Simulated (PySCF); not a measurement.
A species of formula C3H7FSi has this rotational fingerprint, computed with PBE0-D3(BJ)/def2-SVP geometry optimisation, gas phase (PySCF):

| Property | Result |
| --- | --- |
| Rotational constants | A = 6423, B = 2908, C = 2321 MHz |
| Dipole components | \|μa\| = 0.46 D, \|μb\| = 1.70 D, \|μc\| = 0.67 D |
| Inertial defect | -34.70 u·Å² |
| κ | -0.71 |

Question: Which structure is it? (One computed conformer of each.)
A. `C[Si@@H]1C[C@@H]1F`
B. `[CH2:1]=[CH:2][SiH2:3][CH2:4][F:5]` with C1–C2–Si3–C4 123°, C2–Si3–C4–F5 60°
C. `C[Si@@H]1C[C@H]1F`
D. `C/C([SiH3])=C/F`
E. `F[C@@H]1C[C@@H]1[SiH3]`
F. `C[C@H]1[C@H](F)[SiH2]1`

Answer: E. It is F[C@@H]1C[C@@H]1[SiH3], an asymmetric top, point group C1. The candidates at the same level (rigid rotor, commonest isotopes):

| SMILES | A (MHz) | B (MHz) | C (MHz) | μa (D) | μb (D) | μc (D) | Δ (u·Å²) | point group | rotor |
| --- | --- | --- | --- | --- | --- | --- | --- | --- | --- |
| C[Si@@H]1C[C@H]1F | 8724 | 2312 | 2148 | 2.33 | 0.47 | 0.69 | -41.26 | C1 | near-prolate asymmetric top |
| C=C[SiH2]CF | 7693 | 2041 | 1786 | 0.91 | 0.65 | 1.04 | -30.31 | C1 | near-prolate asymmetric top |
| F[C@@H]1C[C@@H]1[SiH3] | 6423 | 2908 | 2321 | 0.46 | 1.70 | 0.67 | -34.70 | C1 | asymmetric top |
| C/C([SiH3])=C/F | 4281 | 3463 | 1982 | 0.40 | 1.69 | 0.01 | -9.08 | – | asymmetric top |
| C[C@@H]1[SiH2][C@H]1F | 4520 | 3612 | 2237 | 1.55 | 0.64 | 0.34 | -25.79 | C1 | asymmetric top |
| C[Si@@H]1C[C@@H]1F | 5964 | 3042 | 2438 | 1.41 | 0.76 | 0.02 | -43.58 | C1 | asymmetric top |

`C[Si@@H]1C[C@@H]1F` has A 7 % too low; `C/C([SiH3])=C/F` has A 33 % too low; `C[Si@@H]1C[C@H]1F` has A 36 % too high; `C[C@@H]1[SiH2][C@H]1F` has A 30 % too low; `C=C[SiH2]CF` has B 30 % too low. No structure here is proved a minimum.

Run times: 6 timed runs behind this (PBE0-D3(BJ)/def2-SVP geometry optimisation; inputs of 12 atoms) needed 16 to 49 s of wall time each (median 24 s), on one thread (processor not recorded).
